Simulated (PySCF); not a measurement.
All of these have the formula C6H7N. Level of theory: TDDFT B3LYP/def2-SVPD, vertical, gas phase, core orbitals frozen in the response (PySCF 2.14.0, density-fitted response routines). Geometries: GFN2-xTB; one conformer of each isolated species. Triplets are in the Tamm–Dancoff approximation.

A. `N#CC[C@]12C[C@H]1C2`
B. `C#CCCCC#N`
C. `C#C/C=N\C1CC1`

Lowest singlet levels (six at most, fewer where fewer were computed) with oscillator strengths:

1. 187 nm (f 0.000); 181 nm (f 0.007); 179 nm (f 0.005); 173 nm (f 0.023); 172 nm (f 0.033); 162 nm (f 0.007); T1 5.55 eV
2. 280 nm (f 0.003); 236 nm (f 0.000); 236 nm (f 0.394); 200 nm (f 0.001); 198 nm (f 0.001); 192 nm (f 0.043); T1 3.50 eV
3. 189 nm (f 0.021); 175 nm (f 0.000); 172 nm (f 0.058); 170 nm (f 0.022); 164 nm (f 0.000); 163 nm (f 0.030); T1 6.30 eV

Question: Match each spectrum to its molecule.

Answer: 1 = B, 2 = C, 3 = A.
- A: S1 at 6.55 eV, HOMO→LUMO (99%); Löwdin shares by element: HOMO carbon 77% or more (atoms not listed hold the other 23%); LUMO carbon 33% or more, hydrogen 24% or more (atoms not listed hold the other 43%); HOMO -7.37 and LUMO 0.08 eV; point group Cs, 2 of its 6 listed states under f = 0.0005.
- B: S1 at 6.64 eV, HOMO→LUMO (38%), HOMO→LUMO+1 (29%), HOMO→LUMO+2 (12%); Löwdin shares by element: HOMO carbon 88% or more, hydrogen 4% or more; LUMO carbon 44% or more (atoms not listed hold the other 56%); HOMO -7.87 and LUMO -0.02 eV.
- C: S1 at 4.43 eV, HOMO-1→LUMO (98%); Löwdin shares by element: HOMO carbon 44% or more, nitrogen 18% (atoms not listed hold the other 38%); LUMO carbon 56% or more, nitrogen 28% (atoms not listed hold the other 16%); HOMO -7.09 and LUMO -1.53 eV; point group Cs, 1 of its 6 listed states under f = 0.0005.
A and B have S1 within 0.10 eV of each other; their strongest listed levels stand at 7.19 eV (f 0.058) and 7.23 eV (f 0.033).

Cost: 3 timed runs behind this (TDDFT B3LYP/def2-SVPD; inputs of 14 atoms) needed 22 to 47 s of wall time each, on one thread of Arm Neoverse N1 (where recorded). Some hosts were shared with other jobs, which can slow a run.
